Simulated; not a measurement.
Results of a calculation; reference values are marked as such.
Yb4+, configuration [Xe] 4f12 (the NIST ground configuration). Code: a radial shooting solver on a logarithmic mesh with Libxc functionals. Model: scalar-relativistic Kohn-Sham, B86b exchange with PBE correlation, spin-unpolarised, spherical densities, point nucleus.

Local quantities along the radius. ELF = 1/(1 + alpha^2) is the electron localisation function; alpha = (tau - tau_W)/tau_unif compares the Pauli kinetic energy density with that of the uniform gas; -r V(r) is the screened charge that the Kohn-Sham potential presents (atomic units). tau is taken from the large components.

r (bohr)     ELF    alpha  -r V(r)
0.0008379  0.999  0.02310    69.71
0.001127   0.999  0.02393    69.58
0.001515   0.999  0.02553    69.42
0.002036   0.999  0.02825    69.19
0.002738   0.999  0.03277    68.89
0.003681   0.998  0.04030    68.49
0.004949   0.997  0.05340    67.96
0.006653   0.994  0.07776    67.26
0.008945   0.984   0.1273    66.35
0.01203    0.946   0.2389    65.19
0.01617    0.796   0.5055    63.70
0.02174    0.479    1.044    61.83
0.02923    0.329    1.427    59.50
0.03961    0.503   0.9930    56.62
0.05326    0.723   0.6194    53.25
0.0716     0.683   0.6809    49.25
0.09627    0.391    1.249    44.65
0.1294     0.437    1.136    39.59
0.174      0.716   0.6302    34.21
0.234      0.577   0.8562    28.61
0.3145     0.251    1.727    22.97
0.4229     0.631   0.7647    17.75
0.5686     0.677   0.6907    13.06
0.7644     0.396    1.234    9.498
1.028      0.409    1.201    7.167
1.393      0.622   0.7797    5.739
1.873      0.479    1.043    4.926
2.518      0.099    3.010    4.547
3.385      0.003    19.35    4.306
4.551      0.000    347.0    4.115

On this mesh the ELF has minima near r = 0.029, 0.11, 0.31, 0.89 bohr, which separate the shells, and maxima near 0.062 (0.74), 0.20 (0.72), 0.49 (0.71), 1.4 (0.62).

Timing: the calculation behind this took 0.18 s of wall time on one thread (processor not recorded).
